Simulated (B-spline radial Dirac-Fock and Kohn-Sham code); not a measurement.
## Energy-loss ionisation edge N6 of Pa

System: atomic protactinium in the configuration 1s2 2s2 2p6 3s2 3p6 3d10 4s2 4p6 4d10 4f14 5s2 5p6 5d10 5f2 6s2 6p6 6d1 7s2. Level of theory: the first Born approximation with generalised oscillator strengths from a Dirac-Hartree-Slater potential (longitudinal and transverse terms; continuum final states only, so no white lines or fine structure); a radial B-spline solver. The edge is taken at 371.0 eV (tabulated value).

The run's input, task.json:

```json
{"items": [{
  "Z": 91,
  "q": 0,
  "cfg": [[1, 0, 2], [2, 0, 2], [2, 1, 6], [3, 0, 2], [3, 1, 6], [3, 2, 10], [4, 0, 2], [4, 1, 6], [4, 2, 10], [4, 3, 14], [5, 0, 2], [5, 1, 6], [5, 2, 10], [5, 3, 2], [6, 0, 2], [6, 1, 6], [6, 2, 1], [7, 0, 2]],
  "A": 231,
  "rrms": 5.6995,
  "do": "eels",
  "beams": [[60, 20], [60, 100], [80, 50], [100, 5], [100, 50], [100, 100], [120, 5], [120, 50], [120, 100], [200, 10], [200, 50], [200, 100], [300, 5], [300, 100]],
  "edges": {"N6": 371.0}
}]}
```

Command: `python xray2_run.py task.json out`

Generalised oscillator strength df/dE of the whole subshell in 10⁻³ per eV, against momentum transfer:

```tsv
q (1/a₀)	3 eV above	150 eV above	200 eV above	250 eV above
0.0400	0.606	15.1	15.6	14.8
0.0695	0.607	15.1	15.6	14.8
0.121	0.608	15.1	15.5	14.8
0.210	0.611	15.1	15.5	14.7
0.365	0.620	15.0	15.4	14.7
0.634	0.648	14.6	15.2	14.5
1.10	0.717	13.7	14.4	13.9
1.91	0.837	11.3	12.3	12.3
3.33	0.801	6.65	7.72	8.30
5.78	0.416	2.04	2.40	2.74
10.0	0.110	0.329	0.382	0.430
17.5	0.0200	0.0446	0.0511	0.0578
30.3	0.000779	0.00227	0.00252	0.00278
```

As q goes to zero the values tend to the optical oscillator strength. At 250 eV above the edge the largest value on this grid is at q = 0.0400 per a₀; a free electron at rest would take up the loss of 621 eV at q = 6.76 per a₀, where the Bethe ridge forms once the loss is well above the edge energy.

Values without a named source are computed, but for edge energies of neutral atoms, which are taken from tables.
